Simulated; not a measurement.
Species: Fm48+. Configuration: [Kr] 4d10 4f6 (the NIST ground configuration). Method: non-relativistic Kohn-Sham, PBE, spin-polarised, spherical densities, point nucleus; open shells are filled with parallel spins first (spin-orbit coupling, left out, can overturn this in heavy ions); relativity is left out, which matters for an element this heavy; computed with a radial shooting solver on a logarithmic mesh with Libxc functionals.

Normalised radial functions P(r) = r R(r), r in bohr:

```
   r/bohr * 4s up, o 4p down, + 4d down (the largest magnitude, 2.1, reaches the edge; | marks zero, & curves that meet)
 0.001227                             &  *
 0.001598                             &  *
 0.002064                             &   *
 0.002666                             &    *
 0.003444                             +o    *
 0.004449                             +o    *
 0.005747                             + o    *
 0.007423                             +  o   *
 0.009589                             +   o  *
  0.01249                             |+    &
  0.01613                             |+ *    o
  0.02083                            *| +       o
  0.02691                      *      |   +       o
  0.03477                  *          |      +    o
  0.04491                 *           |        o+
  0.05801                     *       | o           +
  0.07494                     o       | *              +
  0.09758             o               |            *  +
    0.126              o              |       +        *
   0.1628                        +o   |      *
   0.2103         +       *           |             o
   0.2717  +*                         |                          o
   0.3509   * +                       |                        o
   0.4533              *+             |              o
   0.5856                        &    |    o
   0.7625                            &|o
    0.985                             &
    1.272                             &
    1.644                             &
```

4s up: eigenvalue -3308.0 eV, 3 radial nodes at r = 0.0192, 0.0714, 0.180 bohr, <r> = 0.311 bohr, 90 % of the charge inside 0.439 bohr. 4p down: eigenvalue -3150.8 eV, 2 radial nodes at r = 0.0608, 0.172 bohr, <r> = 0.308 bohr, 90 % of the charge inside 0.439 bohr. 4d down: eigenvalue -2884.0 eV, 1 radial node at r = 0.149 bohr, <r> = 0.297 bohr, 90 % of the charge inside 0.432 bohr.

Run time: the run behind this needed 0.15 s (wall time) on one thread (processor not recorded).
